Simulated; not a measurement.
The numbers below are computed, except where a source is named.
K2+, 17 electrons, occupied as [Ne] 3s2 3p5. Code: a radial shooting solver on a logarithmic mesh with Libxc functionals. Model: scalar-relativistic Kohn-Sham, PBE, spin-polarised, spherical densities, finite nucleus; open shells are filled with parallel spins first; Fermi nuclear charge, rms radius 3.4349 fm.

Normalised radial functions P(r) = r R(r), r in bohr:

r	2p up	3p up
0.008642	0.0155	0.0052
0.01239	0.0305	0.0103
0.01761	0.0582	0.0196
0.02504	0.1091	0.0367
0.0359	0.2018	0.0678
0.05104	0.3542	0.1187
0.07316	0.5958	0.1984
0.104	0.9197	0.3018
0.1491	1.2933	0.4099
0.212	1.5772	0.4590
0.3015	1.6087	0.3628
0.4321	1.2853	0.0479
0.6144	0.7513	-0.4155
0.8806	0.2825	-0.8266
1.252	0.0615	-0.9095
1.795	0.0058	-0.6360
2.552	0.0002	-0.2799
3.629	0.0000	-0.0691

2p up: eigenvalue -303.66 eV, 0 radial nodes, <r> = 0.350 bohr, 90 % of the charge inside 0.579 bohr. 3p up: eigenvalue -39.778 eV, 1 radial node at r = 0.450 bohr, <r> = 1.35 bohr, 90 % of the charge inside 2.07 bohr.

Run time: the run behind this took 0.11 s of wall time on one thread of Arm Neoverse V2. The host was shared, so the time is rough.
